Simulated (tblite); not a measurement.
Level: GFN2-xTB in tblite, geometry and Hessian alike; calculated harmonic values, unscaled, isolated species. Errors from tens to a few hundred cm⁻¹ against measured bands are possible. Modes of hydrogen on silicon can be 10 to 20 % off. One conformer each. Open shells enter through the occupations alone, without spin polarisation, and single modes of such species can be off by tens of per cent. Thermal functions are those of the rigid rotor and harmonic oscillator, without mixing of conformers.

Question: Order these by their ideal-gas entropy at 298.15 K and 1 bar, highest first (cal/(mol K)).
A. `CP(C)(C)=O`
B. `C[C@@H]1C[C@]12[C@@H](F)CO[C@@H]2F`
C. `CSC1=CC2=C(C=C1)[N-]N=N2`
D. `CCN([SiH3])N1CCCC1`
E. `C=N[C](C)CC` [radical]
F. `C[SiH](C)NN1CCCC1`

Answer: F (111.7), D (106.8), C (98.6), B (95.8), E (87.7), A (81.7).

```tsv
SMILES	atoms	mass (u)	symmetry number	modes under 300 cm⁻¹	ZPE (kcal/mol)	S translation (cal/(mol K))	S rotation	S vibration	S spin	S	Cp
C[SiH](C)NN1CCCC1	25	144.11	1	10	134.9	40.8	29.9	41.0	0.0	111.7	45.8
CCN([SiH3])N1CCCC1	25	144.11	1	9	132.9	40.8	29.7	36.3	0.0	106.8	44.4
CSc1ccc2[n-]nnc2c1	17	164.03	1	6	73.8	41.2	30.4	27.0	0.0	98.6	37.3
C[C@@H]1C[C@]12[C@@H](F)CO[C@@H]2F	20	148.07	1	6	99.8	40.9	29.4	25.5	0.0	95.8	37.7
C=N[C](C)CC	16	84.08	1	5	85.8	39.2	26.8	20.2	1.4	87.7	29.7
CP(C)(C)=O	14	92.04	3	6	71.5	39.5	24.1	18.0	0.0	81.7	29.3
```

Entropies and Cp are for 298.15 K and 1 bar.

Timing: 3 of the runs behind this (GFN2-xTB harmonic vibrations; inputs of 16 to 25 atoms) took 0.58 to 2.4 s of wall time each, on one thread of various Arm Neoverse and Intel Xeon processors. The hosts were shared, so the times are rough.
